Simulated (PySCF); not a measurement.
Run record: excited-state job, In(IMe)Cl3 (`Cn1cc[n+](C)[c-]1->[In]([Cl])([Cl])[Cl]`).

Method: TDDFT wB97X-D/def2-SVPD, vertical, gas phase, core orbitals frozen in the response, def2 core potentials past Kr (PySCF 2.14.0, density-fitted response routines). Geometry: PBE0-D3(BJ)/def2-SVP. The command runs a driver script over a list of jobs; the input below is this job's line of settings and its coordinates in Å.

Command:
```bash
OMP_NUM_THREADS=1 python probes_run.py task.json out
```

Input:
```
{"job": {"kind": "uv", "xc": "wB97X-D", "basis": "def2-SVPD", "ip": false, "nstates": 10}, "charge": 0, "multiplicity": 1}
In    -0.165777    -0.123240    -2.386094
C     -0.003568     0.049014    -0.163042
N     -0.167810     1.101582     0.658655
C     -0.440609     2.460011     0.219922
C     -0.044989     0.707550     1.970640
C      0.211149    -0.630528     1.954398
N      0.235231    -1.007938     0.634059
C      0.501707    -2.347694     0.133830
H     -1.438591     2.525934    -0.232124
H     -0.376380     3.128534     1.086149
H      0.291403     2.764702    -0.537784
H     -0.146900     1.401632     2.800076
H      0.377675    -1.332188     2.766734
H      1.391884    -2.325812    -0.511170
H      0.673353    -3.019175     0.982442
H     -0.355510    -2.695850    -0.460129
Cl     2.005863    -0.807946    -3.044085
Cl    -0.839550     2.010317    -3.162703
Cl    -1.771342    -1.865487    -2.625184
```

Question: Estimate the output.

Answer: 
```
coarse grid: 82952 points
cycle   1  E = -1872.5485827950  dE = -1.782e+01  |g| = 2.544e+00  |ddm| = 2.553e+01
cycle   2  E = -1775.2355058442  dE =  9.731e+01  |g| = 1.375e+01  |ddm| = 2.556e+02
cycle   3  E = -1874.9133115078  dE = -9.968e+01  |g| = 7.920e-01  |ddm| = 2.574e+02
cycle   4  E = -1875.0748308038  dE = -1.615e-01  |g| = 2.417e-01  |ddm| = 2.598e+00
cycle   5  E = -1875.0876294261  dE = -1.280e-02  |g| = 1.076e-01  |ddm| = 9.040e-01
cycle   6  E = -1875.0912828850  dE = -3.653e-03  |g| = 3.345e-02  |ddm| = 4.913e-01
cycle   7  E = -1875.0916130743  dE = -3.302e-04  |g| = 1.292e-02  |ddm| = 1.151e-01
cycle   8  E = -1875.0916588445  dE = -4.577e-05  |g| = 4.872e-03  |ddm| = 4.061e-02
cycle   9  E = -1875.0916667395  dE = -7.895e-06  |g| = 1.768e-03  |ddm| = 1.888e-02
final grid: 170288 points
cycle  10  E = -1875.0927962460  dE = -1.213e-05  |g| = 2.593e-03  |ddm| = 3.963e-02
cycle  11  E = -1875.0927962421  dE =  3.916e-09  |g| = 2.784e-03  |ddm| = 1.159e-02
cycle  12  E = -1875.0927978819  dE = -1.640e-06  |g| = 4.528e-04  |ddm| = 5.502e-03
cycle  13  E = -1875.0927979360  dE = -5.418e-08  |g| = 1.227e-04  |ddm| = 1.176e-03
cycle  14  E = -1875.0927979490  dE = -1.298e-08  |g| = 5.791e-05  |ddm| = 7.062e-04
cycle  15  E = -1875.0927979507  dE = -1.666e-09  |g| = 1.745e-05  |ddm| = 2.395e-04
cycle  16  E = -1875.0927979508  dE = -1.619e-10  |g| = 7.924e-06  |ddm| = 6.390e-05
converged SCF energy = -1875.0927979508

Static polarisability (au): isotropic 146.367, principal 122.915 157.234 158.952

Singlet excitations
state   eV       nm        f      main configurations
  1   6.1001    203.2   0.00604   H->L+1 0.64
  2   6.1666    201.1   0.28412   H-2->L 0.32, H-1->L+1 0.28, H->L 0.10
  3   6.1957    200.1   0.00806   H-3->L+1 0.20, H-2->L+1 0.19, H-1->L+1 0.16
  4   6.3152    196.3   0.03036   H-5->L+1 0.34, H-4->L+1 0.31
  5   6.3402    195.6   0.05560   H-4->L+1 0.30, H-5->L+1 0.28, H-6->L+1 0.11
  6   6.3682    194.7   0.03692   H-6->L+1 0.38, H-3->L+1 0.14, H-5->L+1 0.12
  7   6.3906    194.0   0.02700   H-1->L+1 0.18, H-3->L+1 0.16, H-6->L 0.11
  8   6.5329    189.8   0.05255   H-1->L 0.33, H-2->L+1 0.12, H-3->L+1 0.10
  9   6.8596    180.7   0.00320   H->L 0.47, H-2->L 0.13
 10   6.9178    179.2   0.00366   H-3->L 0.17, H->L 0.15, H-6->L 0.11

Triplet excitations (Tamm-Dancoff, eV): 4.8114 5.0676 5.7316 5.7837
```

The SCF starts on a coarse grid where the log names one; the energy can jump when the final grid takes over, and dE then counts from the start density on the new grid. H and L stand for HOMO and LUMO; the number after each pair is its weight.

Question: Give the mean polarisability as a volume in Å³, and the ratio of the largest to the smallest principal value.

Answer: 146.367 au × 0.148185 = 21.69 Å³; 158.952/122.915 = 1.29.

In short: HOMO -10.00 eV, LUMO 0.42 eV; lowest singlet 6.10 eV; lowest triplet 4.81 eV (Tamm–Dancoff); mean polarisability 146.4 au.

Atoms past krypton carry effective core potentials; spin–orbit coupling is left out. The geometry optimisation had not met its thresholds, so the values belong to a structure short of the stationary point.

Question: How long does this job take on Arm Neoverse V1, one thread, no GPU, shared host with 32 logical CPUs at a one-minute load of 15? And the peak memory of the process?

Answer: About 4.1 min (density and orbital grids were written too), with 1.8 GiB resident at the peak, the Python interpreter and its libraries included.

One conformer stands for the species.
Labels such as C1 count atoms from 1, the log's own numbers from 0.

Note: wB97X-D ran without an empirical dispersion term, which enters the total energy and its gradient alone.
